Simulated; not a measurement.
Reaction (formal exchange of groups at the Si–O bond): `CO[SiH](O)S` + CH₄ → `CO[SiH](C)S` + H₂O

Computed with an electronic-structure code on PBE0-D4/def2-TZVP structures; ΔE is electronic, products minus reactants. CCSD(T)/CBS adds triple-zeta CCSD(T) − MP2 to the extrapolated MP2 energy (def2 sets, frozen cores). This one scheme is used for every species. Functionals use def2-TZVPP. Each species was taken in one conformer, which may not be the lowest.

```csv
species,r2SCAN energy (Eh)
`CO[SiH](O)S`,-879.92576
CH₄,-40.50087
`CO[SiH](C)S`,-843.96157
H₂O,-76.42320
```

Work out ΔE.

ΔE = (-843.96157) + (-76.42320) − (-879.92576) − (-40.50087) = 0.04186 Eh = +1.14 eV. CCSD(T)/CBS gives +1.08 eV.

Largest T1 diagnostic among the species: 0.011.

The D4 term adds −0.04 eV with B3LYP and −0.02 eV with PBE0; it sums over pairs of atoms, weighted by their polarisabilities, and B3LYP, whose exchange is more repulsive, gets the larger term. In def2-TZVPP, CCSD(T) changes the Hartree–Fock value by −0.18 eV (the triples alone add −0.02 eV) and MP2 changes it by −0.18 eV.

B3LYP here is the variant with VWN-RPA as its local correlation; programs differ in this.

Wall-clock times of runs on species here: PBE0-D4/def2-TZVP relaxation (4 runs), 0.8 s to 2.1 min each. They ran on 2 to 4 threads of AMD EPYC 7R13 or Arm Neoverse V1 (where recorded), plus one NVIDIA H100 GPU for one of the runs. Some shared hosts and GPUs; development build.
